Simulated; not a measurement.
**Nudged elastic band run: C$_{2}$H$_{8}$BFO**

Input file:

```yaml
crystal:
  periodic: [false, false, false]
  atoms:
    - { symbol: B, position_ang: [-0.007695, 0.05378, 0.084571] }
    - { symbol: F, position_ang: [-0.048363, -0.510988, 1.364518] }
    - { symbol: C, position_ang: [1.39561, -0.092645, -0.665941] }
    - { symbol: H, position_ang: [1.492946, -1.136566, -1.03466] }
    - { symbol: H, position_ang: [1.490406, 0.565062, -1.554693] }
    - { symbol: H, position_ang: [2.274098, 0.080038, -0.00477] }
    - { symbol: C, position_ang: [-1.37872, -0.014296, -0.723882] }
    - { symbol: H, position_ang: [-1.545289, -1.061984, -1.056781] }
    - { symbol: H, position_ang: [-2.262078, 0.263967, -0.109817] }
    - { symbol: H, position_ang: [-1.377295, 0.618134, -1.634871] }
    - { symbol: O, position_ang: [0.043165, 1.827763, 0.626528] }
    - { symbol: H, position_ang: [0.974149, 1.944664, 0.906348] }
    - { symbol: H, position_ang: [-0.450535, 1.759571, 1.47035] }
basis:
  gaussian: { orbitals: def2-SVP }
hamiltonian:
  xc: pbe
  dispersion: d4
neb:
  order_check: false
  images: 5
  f_tol: 0.05
  max_iterations: 60
  final_atoms:
    - { symbol: B, position_ang: [0.08682045, 0.62649724, -0.3255827] }
    - { symbol: F, position_ang: [-0.57881203, -0.29859519, 2.25808421] }
    - { symbol: C, position_ang: [1.44851385, 0.01617608, -0.83312909] }
    - { symbol: H, position_ang: [1.56772445, -0.98163413, -0.35436821] }
    - { symbol: H, position_ang: [1.44241766, -0.17369246, -1.92605984] }
    - { symbol: H, position_ang: [2.35350433, 0.60945137, -0.58453533] }
    - { symbol: C, position_ang: [-1.32164704, 0.17170441, -0.85216832] }
    - { symbol: H, position_ang: [-1.35990587, -0.917878, -1.05288532] }
    - { symbol: H, position_ang: [-2.15513766, 0.44418617, -0.17652465] }
    - { symbol: H, position_ang: [-1.50374671, 0.67288637, -1.82997567] }
    - { symbol: O, position_ang: [0.08933121, 1.6451727, 0.62824965] }
    - { symbol: H, position_ang: [0.99847137, 1.92253193, 0.85163763] }
    - { symbol: H, position_ang: [-0.46713502, 0.55969352, 1.86415763] }
  initial_path:
    images:
      - { positions_ang: [[-0.007695, 0.05378, 0.084571], [-0.048363, -0.510988, 1.364518], [1.39561, -0.092645, -0.665941], [1.492946, -1.136566, -1.03466], [1.490406, 0.565062, -1.554693], [2.274098, 0.080038, -0.00477], [-1.37872, -0.014296, -0.723882], [-1.545289, -1.061984, -1.056781], [-2.262078, 0.263967, -0.109817], [-1.377295, 0.618134, -1.634871], [0.043165, 1.827763, 0.626528], [0.974149, 1.944664, 0.906348], [-0.450535, 1.759571, 1.47035]] }
      - { positions_ang: [[-0.00690826, 0.0360269, 0.05621578], [-0.04085436, -0.34027537, 1.46613845], [1.39371328, -0.06607226, -0.70510046], [1.56584386, -1.11180096, -1.00620228], [1.41702311, 0.54203371, -1.62398002], [2.23515505, 0.22604875, -0.0639645], [-1.37946216, -0.00507555, -0.75507109], [-1.68110092, -1.01188645, -0.90282186], [-2.16820979, 0.4756024, -0.24645157], [-1.3066644, 0.43270221, -1.7249818], [0.05545071, 1.75881667, 0.59741315], [0.80528394, 1.84500584, 1.09476603], [-0.28887106, 1.51537411, 1.48094015]] }
      - { positions_ang: [[-0.00612152, 0.0182738, 0.02786056], [-0.03334571, -0.16956273, 1.56775891], [1.39181655, -0.03949952, -0.74425992], [1.63874173, -1.08703592, -0.97774456], [1.34364022, 0.51900542, -1.69326703], [2.19621209, 0.37205949, -0.12315899], [-1.38020432, 0.00414491, -0.78626018], [-1.81691284, -0.96178891, -0.74886271], [-2.07434157, 0.6872378, -0.38308615], [-1.23603379, 0.24727042, -1.8150926], [0.06773642, 1.68987035, 0.56829829], [0.63641888, 1.74534768, 1.28318407], [-0.12720712, 1.27117722, 1.49153031]] }
      - { positions_ang: [[-0.00533478, 0.0005207, -0.00049467], [-0.02583707, 0.0011499, 1.66937936], [1.38991983, -0.01292679, -0.78341937], [1.71163959, -1.06227087, -0.94928683], [1.27025733, 0.49597713, -1.76255405], [2.15726914, 0.51807024, -0.18235349], [-1.38094649, 0.01336536, -0.81744927], [-1.95272477, -0.91169136, -0.59490357], [-1.98047336, 0.8988732, -0.51972072], [-1.16540319, 0.06183862, -1.9052034], [0.08002214, 1.62092402, 0.53918344], [0.46755381, 1.64568952, 1.4716021], [0.03445681, 1.02698033, 1.50212046]] }
      - { positions_ang: [[0.02538363, 0.20917955, -0.10885734], [-0.21016206, -0.09876513, 1.86561431], [1.40945117, -0.00322583, -0.79998928], [1.66366788, -1.03539196, -0.75098063], [1.32764411, 0.27275393, -1.81705598], [2.22268087, 0.54853062, -0.3164141], [-1.36118, 0.06614504, -0.82902228], [-1.75511847, -0.91375358, -0.74756415], [-2.03869479, 0.74731086, -0.40532203], [-1.27818436, 0.26552121, -1.88012749], [0.08312516, 1.62900692, 0.56887218], [0.64452633, 1.73797032, 1.26494728], [-0.13274047, 0.87121806, 1.62279952]] }
      - { positions_ang: [[0.05610204, 0.41783839, -0.21722002], [-0.39448704, -0.19868016, 2.06184926], [1.42898251, 0.00647512, -0.81655919], [1.61569616, -1.00851304, -0.55267442], [1.38503089, 0.04953073, -1.87155791], [2.2880926, 0.57899099, -0.45047472], [-1.34141352, 0.11892473, -0.8405953], [-1.55751217, -0.91581579, -0.90022473], [-2.09691623, 0.59574851, -0.29092334], [-1.39096553, 0.46920379, -1.85505158], [0.08622819, 1.63708981, 0.59856092], [0.82149885, 1.83025113, 1.05829246], [-0.29993775, 0.71545579, 1.74347857]] }
      - { positions_ang: [[0.08682045, 0.62649724, -0.3255827], [-0.57881203, -0.29859519, 2.25808421], [1.44851385, 0.01617608, -0.83312909], [1.56772445, -0.98163413, -0.35436821], [1.44241766, -0.17369246, -1.92605984], [2.35350433, 0.60945137, -0.58453533], [-1.32164704, 0.17170441, -0.85216832], [-1.35990587, -0.917878, -1.05288532], [-2.15513766, 0.44418617, -0.17652465], [-1.50374671, 0.67288637, -1.82997567], [0.08933121, 1.6451727, 0.62824965], [0.99847137, 1.92253193, 0.85163763], [-0.46713502, 0.55969352, 1.86415763]] }
```

Launched with:

```bash
$ dft run input.yaml --threads 4 --pin off --max-ram 5120MiB --backend cpu --events-out ev --progress --plain --runs-dir out
```

Output, in part (warnings, iteration lines, the closing report on the highest movable image, with atoms numbered from 0):

```
NEB end point (image 0): max|allowed force component| = 1.047e-2 eV/Å (the criterion of neb.relax_end_points is 1.000e-2)
NEB end point (image 6): max|allowed force component| = 5.107e-3 eV/Å (the criterion of neb.relax_end_points is 1.000e-2)
NEB iter   1: max|band force component| = 7.962e0 eV/Å  barrier→ = 5.4582 eV  barrier← = 5.2585 eV  Δτ_max = 0.1986 Å  (194 SCF iters)
NEB iter   2: max|band force component| = 3.266e0 eV/Å  barrier→ = 2.6210 eV  barrier← = 2.4213 eV  Δτ_max = 0.2000 Å  (176 SCF iters)
NEB iter   3: max|band force component| = 2.202e0 eV/Å  barrier→ = 1.6641 eV  barrier← = 1.4644 eV  Δτ_max = 0.1977 Å  (149 SCF iters)
NEB iter   4: max|band force component| = 1.074e0 eV/Å  barrier→ = 0.9133 eV  barrier← = 0.7135 eV  Δτ_max = 0.1964 Å  (155 SCF iters)
NEB iter   5: max|band force component| = 6.943e-1 eV/Å  barrier→ = 0.7437 eV  barrier← = 0.5439 eV  Δτ_max = 0.1434 Å  (143 SCF iters)
NEB iter   6: max|band force component| = 6.438e-1 eV/Å  barrier→ = 0.6825 eV  barrier← = 0.4828 eV  Δτ_max = 0.1232 Å  (142 SCF iters)
NEB iter   7: max|band force component| = 4.297e-1 eV/Å  barrier→ = 0.6443 eV  barrier← = 0.4446 eV  CI = image 3  Δτ_max = 0.1205 Å  (141 SCF iters)
NEB iter   8: max|band force component| = 6.473e-1 eV/Å  barrier→ = 0.6290 eV  barrier← = 0.4293 eV  CI = image 3  Δτ_max = 0.0603 Å  (139 SCF iters)
NEB iter   9: max|band force component| = 1.151e-1 eV/Å  barrier→ = 0.6171 eV  barrier← = 0.4173 eV  CI = image 3  Δτ_max = 0.0874 Å  (145 SCF iters)
NEB iter  10: max|band force component| = 1.572e-1 eV/Å  barrier→ = 0.6146 eV  barrier← = 0.4148 eV  CI = image 3  Δτ_max = 0.0391 Å  (141 SCF iters)
NEB iter  11: max|band force component| = 5.969e-2 eV/Å  barrier→ = 0.6138 eV  barrier← = 0.4141 eV  CI = image 3  Δτ_max = 0.0284 Å  (147 SCF iters)
NEB iter  12: max|band force component| = 3.837e-2 eV/Å  barrier→ = 0.6135 eV  barrier← = 0.4138 eV  CI = image 3  Δτ_max = 0.0000 Å  (294 SCF iters)
Total energy: -7631.63583783 eV, -280.4574441317 hartree
Atom 0 at    -0.019806     0.381075    -0.056491 Å, force     0.006187     0.005094    -0.019255 eV/Å
Atom 1 at    -0.123089    -0.257312     1.565199 Å, force    -0.004928    -0.007861     0.014518 eV/Å
Atom 2 at     1.389902    -0.044544    -0.644028 Å, force    -0.004919    -0.000051     0.003914 eV/Å
Atom 3 at     1.426690    -1.133989    -0.848567 Å, force     0.002083     0.000277    -0.001362 eV/Å
Atom 4 at     1.573278     0.463658    -1.615595 Å, force    -0.002545     0.001381     0.000618 eV/Å
Atom 5 at     2.243655     0.193292     0.026457 Å, force    -0.000311    -0.000367    -0.000632 eV/Å
Atom 6 at    -1.392846     0.048751    -0.763921 Å, force    -0.001323     0.005567     0.005850 eV/Å
Atom 7 at    -1.502075    -1.036736    -0.962234 Å, force     0.001859    -0.003343    -0.000979 eV/Å
Atom 8 at    -2.270128     0.384798    -0.174955 Å, force     0.003086    -0.001164    -0.000717 eV/Å
Atom 9 at    -1.438648     0.563660    -1.747842 Å, force     0.001096    -0.002972     0.000851 eV/Å
Atom 10 at    -0.038107     1.744560     0.648074 Å, force    -0.005714     0.000086     0.014961 eV/Å
Atom 11 at     0.864284     2.117735     0.662939 Å, force     0.000471    -0.011199     0.001876 eV/Å
Atom 12 at    -0.112710     0.871552     1.577864 Å, force     0.004957     0.014551    -0.019644 eV/Å
Dipole moment:     0.292487     0.298676     0.001181 e Å
```

It converged. A vibrational analysis at the climbing image gives one clearly imaginary mode, 662i cm⁻¹: a first-order saddle point. The orbitals stay closed-shell, which can raise the energy where a bond breaks towards radicals; this wasn't checked here.

Final band (atoms are numbered from 1 in the order of the input):

| image | path coordinate (Å) | energy (kJ/mol) | B1–F2 (Å) | O11–H13 (Å) | F2–H13 (Å) |
| --- | --- | --- | --- | --- | --- |
| 0 | 0.00 | 0.0 | 1.40 | 0.98 | 2.31 |
| 1 | 0.48 | 0.7 | 1.40 | 0.98 | 2.11 |
| 2 | 0.95 | 15.8 | 1.47 | 1.01 | 1.62 |
| 3 | 1.43 | 59.2 | 1.75 | 1.28 | 1.13 |
| 4 | 2.12 | 24.7 | 2.46 | 1.71 | 0.96 |
| 5 | 2.82 | 20.1 | 2.77 | 1.74 | 0.95 |
| 6 | 3.51 | 19.3 | 2.82 | 1.74 | 0.95 |

Time of the run: 55 s on 4 threads of Arm Neoverse V2 (shared host), peak memory 0.15 GiB.
